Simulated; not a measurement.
A set of 12 reactions (redistribution), with CCSD(T)/CBS values in kJ/mol:

```csv
reaction,ΔE
`[CH3][AlH][SiH2][AlH2]` + `BCOC#N` → `BCO[SiH2][AlH2]` + `[CH3][AlH][C]#N`,-199.2
`[CH3][Al]([CH3])[O]BCl` + `F[C](F)(F)[SnH3]` → `[CH3][Al]([CH3])[SnH3]` + `FC(F)(F)OBCl`,126.0
`C[O][Ti]([OH])([F])[F]` + `Cl[SiH2][SeH]` → `[OH][Ti]([F])([F])[SeH]` + `CO[SiH2]Cl`,-5.8
`B[SiH](C)BF` + `CC(F)[SiH3]` → `B[SiH](C)[SiH3]` + `CC(F)BF`,-51.0
`[SnH3][SnH3]` + `F[SiH2]O[SiH2]Cl` → `Cl[SiH2][O][SnH3]` + `F[SiH2][SnH3]`,138.7
`SB1CO1` + `C[Se][SiH2]S` → `C[Se]B1CO1` + `S[SiH2]S`,12.8
`[O]=[Ta]([OH])([OH])[Cl]` + `[OH][Al]([SH])[Cl]` → `[O]=[Ta]([OH])([OH])[OH]` + `[SH][Al]([Cl])[Cl]`,17.1
`NB[SiH2]Cl` + `N[SiH2]C[SiH2]Cl` → `NBC[SiH2]Cl` + `N[SiH2][SiH2]Cl`,-15.0
`O[SiH](F)I` + `CBC=[Se]` → `CB[SiH](O)I` + `FC=[Se]`,248.9
`S[SiH2]S` + `FC1O[SiH2][SiH2]1` → `F[SiH](S)S` + `C1O[SiH2][SiH2]1`,-201.4
`[NH2][ZnH]` + `B[SiH2][SiH](C)F` → `[BH2][Zn][NH2]` + `C[SiH](F)[SiH3]`,3.5
`F[SiH2][CH2][GeH3]` + `OP[SiH3]` → `F[SiH2]P[SiH3]` + `O[CH2][GeH3]`,69.5
```

Isolated molecules relaxed with PBE0-D4/def2-TZVP; ΔE leaves out vibrations. CCSD(T)/CBS is the MP2 limit (def2-TZVPP, def2-QZVPP) plus CCSD(T) − MP2 in def2-TZVPP, frozen cores. This one scheme is used for every species. Functionals use def2-TZVPP. Elements past krypton have def2 core potentials. For Ge, I, Se, Sn, Ta, Ti outer-core shells are correlated without core-valence functions, which leaves a few kJ/mol of doubt a bond. Scalar relativity is left out up to krypton. One conformer a species, not always the lowest. Close contacts that the SMILES don't draw, and that count in the energies: Cl···Al 2.55 Å in `[CH3][Al]([CH3])[O]BCl`.

**Question.** Give the mean, mean absolute and largest difference (level minus CCSD(T)/CBS, kJ/mol) for: PBE-D4, r2SCAN-D4, ωB97X-V, ωB97M-V, B2PLYP, PBE, MP2/def2-TZVPP, SCS-MP2/def2-TZVPP, CCSD(T)/def2-TZVPP, HF/def2-QZVPP, MP2/def2-QZVPP, HF/CBS(def2), MP2/CBS(def2), CCSD/CBS(def2). (Best estimate.)

**Answer.** The calculation gave: 
```json
{"level": "PBE-D4", "mean": "0.6", "mean absolute": "13.1", "largest": "47.8"}
{"level": "r2SCAN-D4", "mean": "0.8", "mean absolute": "6.2", "largest": "25.9"}
{"level": "ωB97X-V", "mean": "-0.7", "mean absolute": "5.7", "largest": "-18.5"}
{"level": "ωB97M-V", "mean": "0.1", "mean absolute": "2.3", "largest": "-9.8"}
{"level": "B2PLYP", "mean": "0.3", "mean absolute": "2.3", "largest": "5.4"}
{"level": "PBE", "mean": "0.6", "mean absolute": "12.9", "largest": "49.8"}
{"level": "MP2/def2-TZVPP", "mean": "0.4", "mean absolute": "3.6", "largest": "7.6"}
{"level": "SCS-MP2/def2-TZVPP", "mean": "-0.1", "mean absolute": "2.8", "largest": "-9.4"}
{"level": "CCSD(T)/def2-TZVPP", "mean": "0.0", "mean absolute": "2.7", "largest": "-6.0"}
{"level": "HF/def2-QZVPP", "mean": "-2.0", "mean absolute": "6.9", "largest": "-32.2"}
{"level": "MP2/def2-QZVPP", "mean": "0.5", "mean absolute": "4.9", "largest": "-9.6"}
{"level": "HF/CBS(def2)", "mean": "-2.0", "mean absolute": "6.9", "largest": "-31.8"}
{"level": "MP2/CBS(def2)", "mean": "0.4", "mean absolute": "5.1", "largest": "-11.2"}
{"level": "CCSD/CBS(def2)", "mean": "-0.4", "mean absolute": "2.2", "largest": "-5.1"}
```

The largest T1 diagnostic in the set is 0.023, for `C[O][Ti]([OH])([F])[F]` (customary mark 0.02).

CCSD(T)/CBS is a level of theory with its own doubt, and the functionals carry their triple-zeta basis error, so these figures describe this set and don't rank the functionals.

Wall times of runs on species here (4 to 13 atoms): PBE-D4/def2-TZVPP single point (47 runs), 0.95 to 5 s each on 2 to 4 threads, plus one NVIDIA H100 GPU for 2 of the runs; r2SCAN-D4/def2-TZVPP single point (47 runs), 1.6 to 9 s each on 2 to 4 threads, plus one NVIDIA H100 GPU for 2 of the runs; wB97X-V/def2-TZVPP single point (47 runs), 3 to 15 s each on 2 to 4 threads, plus one NVIDIA H100 GPU for 2 of the runs; wB97M-V/def2-TZVPP single point (47 runs), 3.3 to 21 s each on 2 to 4 threads, plus one NVIDIA H100 GPU for 2 of the runs; PBE0-D4/def2-TZVP relaxation (47 runs), 5.5 s to 2.4 min each on 2 to 4 threads, plus one NVIDIA H100 GPU for 4 of the runs; CCSD(T)/def2-TZVPP single point (45 runs), 3.4 s to 9.7 min each on 2 to 4 threads, plus one NVIDIA H100 GPU for 5 of the runs. They ran on various AMD EPYC, Arm Neoverse and Intel Xeon processors (where recorded). Some hosts and some GPUs were shared with other jobs. The program was a development build.
